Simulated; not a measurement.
Values are calculated unless marked as measured or tabulated.
Lr3+, configuration [Rn] 5f13.5 7s0.5 (fractional occupations, a model configuration).

Code: a radial shooting solver on a logarithmic mesh with Libxc functionals. Model: scalar-relativistic Kohn-Sham, PBE, spin-unpolarised, spherical densities, finite nucleus; Fermi nuclear charge, rms radius 5.95 fm (estimated from 0.836 A^(1/3) + 0.57 fm).

Energy parts (eV):
part                       energy
total                 -1020161.55
kinetic                1268122.27
electron-nucleus      -2642732.87
Hartree                 370261.18
exchange-correlation    -15812.12

Orbitals (lengths in bohr, moments of r in powers of bohr; <r^-3> diverges for s and p1/2; r(90%) holds 90 % of the orbital's charge):
| orbital | occ. | eigenvalue (eV) | <r^-3> | r(90%) |
|---|---|---|---|---|
| 1s | 2 | -153777.9 | - | 0.0215 |
| 2s | 2 | -30113.89 | - | 0.0753 |
| 2p | 6 | -23860.14 | 78120 | 0.0761 |
| 3s | 2 | -7889.415 | - | 0.183 |
| 3p | 6 | -6196.115 | 19830 | 0.196 |
| 3d | 10 | -4977.792 | 1956 | 0.186 |
| 4s | 2 | -2158.280 | - | 0.380 |
| 4p | 6 | -1607.942 | 5529 | 0.420 |
| 4d | 10 | -1143.531 | 507.7 | 0.444 |
| 4f | 14 | -683.0864 | 117.9 | 0.443 |
| 5s | 2 | -527.6630 | - | 0.753 |
| 5p | 6 | -349.5333 | 1464 | 0.866 |
| 5d | 10 | -188.0991 | 114.0 | 1.02 |
| 5f | 13.5 | -41.2239 | 15.14 | 1.52 |
| 6s | 2 | -99.7407 | - | 1.65 |
| 6p | 6 | -57.9682 | 229.2 | 2.11 |
| 7s | 0.5 | -26.6201 | - | 3.95 |

The highest occupied level is 7s at -26.620 eV. The electron density at the nucleus is 1.782e+07 e/bohr^3 (large components only). Summed over all electrons, <r^2> = 49.28 bohr^2, which gives a Langevin (diamagnetic) susceptibility term of -39 x 10^-6 cm^3/mol.

Run time: the run behind this needed 0.15 s of wall time on one thread (processor not recorded).
